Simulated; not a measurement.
Reactions of C3H8OS (`COC(C)S`).

Computed with an electronic-structure code on PBE0-D4/def2-TZVP structures; ΔE is electronic, products minus reactants. CCSD(T)/CBS is the MP2 limit (def2-TZVPP, def2-QZVPP) plus CCSD(T) − MP2 in def2-TZVPP, frozen cores. This one scheme is used for every species, atoms too. Functionals use def2-TZVPP. B3LYP here is the variant with VWN-RPA as its local correlation; programs differ in this. Open shells (•) are unrestricted, without spin–orbit coupling. Spin–orbit coupling would lower the free atoms: a little for C, O, S. Each species was taken in one conformer, which may not be the lowest.

```
                                           reaction  B2PLYP (eV)  r2SCAN-D4 (eV)  B3LYP-D4 (eV)  ωB97M-V (eV)  CCSD(T)/CBS(def2) (eV)
            `COC(C)S` + `OCCO` → `COCCO` + `CC(O)S`         0.10            0.13           0.12          0.11                    0.11
                  `COC(C)S` → 3 C• + 8 H• + O• + S•        49.59           50.31          50.14         50.37                   50.19
`COC(C)S` + `BN[SiH2]F` → `BN(C)[SiH2]F` + `CC(O)S`         0.11            0.12           0.12          0.09                    0.07
                 `COC(C)S` + H₂O → `CC(O)S` + CH₃OH         0.29            0.33           0.32          0.30                    0.34
```

Largest T1 diagnostic: 0.012, for `BN(C)[SiH2]F`.

Wall times of runs on species here (3 to 13 atoms): PBE0-D4/def2-TZVPP single point (8 runs), 0.2 to 4.1 s each; PBE0-D4/def2-TZVP vibrational analysis (5 runs), 0.8 s to 2.5 min each. They ran on 2 to 4 threads of various AMD EPYC, Arm Neoverse and Intel Xeon processors (where recorded). Some hosts were shared with other jobs. The program was a development build.
